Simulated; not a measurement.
A set of 12 reactions (redistribution), with CCSD(T)/CBS values in kJ/mol:

```csv
reaction,ΔE
`CN([SiH2]O)[SiH2]O` + `O=CO[SiH2][SiH3]` → `O=CO[SiH2][SiH2]O` + `CN([SiH3])[SiH2]O`,14.8
`SB[O][AlH][Cl]` + `BCC(C)C` → `CC(C)BS` + `BC[O][AlH][Cl]`,189.4
`COB(C)O[SiH3]` + `CO[SiH2]F` → `COB(C)F` + `CO[SiH2]O[SiH3]`,14.4
`C[O][Y]([CH3])[F]` + `C[SiH](O)[SiH2]O` → `[CH3][Y]([CH3])[F]` + `CO[SiH](O)[SiH2]O`,104.3
`CBCN` + `CN(C)[Si]N` → `NBCN` + `C[Si]N(C)C`,-31.4
`[Cl][Sn]([Cl])([Cl])[Br]` + `[CH3][GeH2][SH]` → `[SH][Sn]([Cl])([Cl])[Cl]` + `[CH3][GeH2][Br]`,-6.8
`[CH3][AlH][C]1(O)BC1` + `CO[CH2][GaH2]` → `[CH3][AlH][CH2][GaH2]` + `COC1(O)BC1`,-72.1
`[CH3][In]([F])[GeH3]` + `ClC[SiH2][TeH]` → `[CH3][In]([F])[TeH]` + `ClC[SiH2][GeH3]`,-26.6
`[OH][Mg][Cl]` + `C[SiH](Br)Br` → `[Cl][Mg][Br]` + `C[SiH](O)Br`,-89.1
`CC(C)[O][In]([Cl])[Cl]` + `OB(F)[SiH3]` → `[SiH3][In]([Cl])[Cl]` + `CC(C)OB(O)F`,-172.9
`CO[SiH2][SiH2]O` + `O[C](F)(F)[GeH3]` → `O[SiH2]C(O)(F)F` + `CO[SiH2][GeH3]`,-52.8
`[AlH2][SiH]([SiH3])CCl` + `[SiH3][O][SnH3]` → `[AlH2][SiH]([SiH3])O[SiH3]` + `Cl[CH2][SnH3]`,-13.5
```

Gas-phase electronic energies from the program, PBE0-D4/def2-TZVP geometries. CCSD(T)/CBS is the MP2 limit (def2-TZVPP, def2-QZVPP) plus CCSD(T) − MP2 in def2-TZVPP, frozen cores. DFT in def2-TZVPP. def2 core potentials past Kr. For Br, Ga, Ge, In, Mg, Sn, Te, Y outer-core shells are correlated without core-valence functions, which leaves a few kJ/mol of doubt a bond. Scalar relativity is left out up to krypton. One conformer a species, not always the lowest. Close contacts that the SMILES don't draw, and that count in the energies: Cl···Al 2.56 Å in `[AlH2][SiH]([SiH3])CCl`.

Problem. Give the mean, mean absolute and largest difference (level minus CCSD(T)/CBS, kJ/mol) for: r2SCAN-D4, PBE0-D4, ωB97X-V, ωB97M-V, PBE, r2SCAN, PBE0, HF/def2-TZVPP, MP2/def2-TZVPP, SCS-MP2/def2-TZVPP, MP2/def2-QZVPP, HF/CBS(def2), MP2/CBS(def2), CCSD/CBS(def2). (An estimate is asked.)

Solution. The calculation gave: 
| level | mean | mean absolute | largest |
| --- | --- | --- | --- |
| r2SCAN-D4 | -0.8 | 3.1 | -7.5 |
| PBE0-D4 | -1.6 | 3.6 | -12.0 |
| ωB97X-V | -1.2 | 2.8 | -6.8 |
| ωB97M-V | -1.7 | 3.7 | -12.3 |
| PBE | 0.3 | 4.6 | -14.7 |
| r2SCAN | -0.9 | 3.2 | -8.5 |
| PBE0 | -1.9 | 4.2 | -15.4 |
| HF/def2-TZVPP | -9.4 | 12.8 | -35.2 |
| MP2/def2-TZVPP | -0.1 | 2.0 | -6.1 |
| SCS-MP2/def2-TZVPP | -0.9 | 2.1 | -5.3 |
| MP2/def2-QZVPP | 1.0 | 2.2 | 5.1 |
| HF/CBS(def2) | -8.7 | 12.4 | -33.5 |
| MP2/CBS(def2) | 1.4 | 2.5 | 6.8 |
| CCSD/CBS(def2) | -1.5 | 2.4 | -7.7 |

The largest T1 diagnostic in the set is 0.016, for `O=CO[SiH2][SiH3]` (customary mark 0.02).

CCSD(T)/CBS is a level of theory with its own doubt, and the functionals carry their triple-zeta basis error, so these figures describe this set and don't rank the functionals.

Wall-clock times of runs on species here (3 to 16 atoms): PBE0-D4/def2-TZVPP single point (48 runs), 0.65 to 17 s each on 2 to 4 threads, plus one NVIDIA H100 GPU for 8 of the runs; B97M-V/def2-TZVPP single point (33 runs), 2.3 to 19 s each on 2 to 4 threads; MP2/def2-QZVPP single point (46 runs), 3.3 to 40 s each on 2 to 4 threads, plus one NVIDIA H100 GPU for 9 of the runs; PBE0-D4/def2-TZVP vibrational analysis (33 runs), 8.5 s to 4.3 min each on 2 to 4 threads, plus one NVIDIA H100 GPU for one of the runs. They ran on various AMD EPYC, Arm Neoverse and Intel Xeon processors (where recorded). Some hosts and some GPUs were shared, so the times are rough. The program was a development build.
